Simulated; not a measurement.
Species: dibromoborinic acid, sum formula HBOBr$_{2}$, net charge 0, singlet state. SMILES: B(O)(Br)Br

Atoms: O1, B2, Br3, Br4, H5. Bonds: O1-B2, O1-H5, B2-Br3, B2-Br4.

Optimised bond lengths (Å) and angles (degrees) at several levels: HF/def2-TZVP with the program; SVWN5/def2-TZVP with the program; PBE/def2-TZVP with the program; r2SCAN/def2-TZVP with the program; PBE0/def2-TZVP with the program.

```
coordinate  HF/def2-TZVP  SVWN5/def2-TZVP  PBE/def2-TZVP  r2SCAN/def2-TZVP  PBE0/def2-TZVP
----------  ------------  ---------------  -------------  ----------------  --------------
O1-B2              1.323            1.336     (withheld)             1.341           1.337
O1-H5              0.944            0.976     (withheld)             0.966           0.963
B2-Br3             1.939            1.914          1.939             1.931           1.926
B2-Br4             1.921            1.894     (withheld)             1.910           1.907
B2-O1-H5           116.0            113.5     (withheld)             113.5           113.7
O1-B2-Br3          121.0            121.1     (withheld)             121.2           121.2
```

Complete the blanks.


- O1-B2, PBE/def2-TZVP: 1.351
- O1-H5, PBE/def2-TZVP: 0.974
- B2-Br4, PBE/def2-TZVP: 1.918
- B2-O1-H5, PBE/def2-TZVP: 112.9
- O1-B2-Br3, PBE/def2-TZVP: 121.3
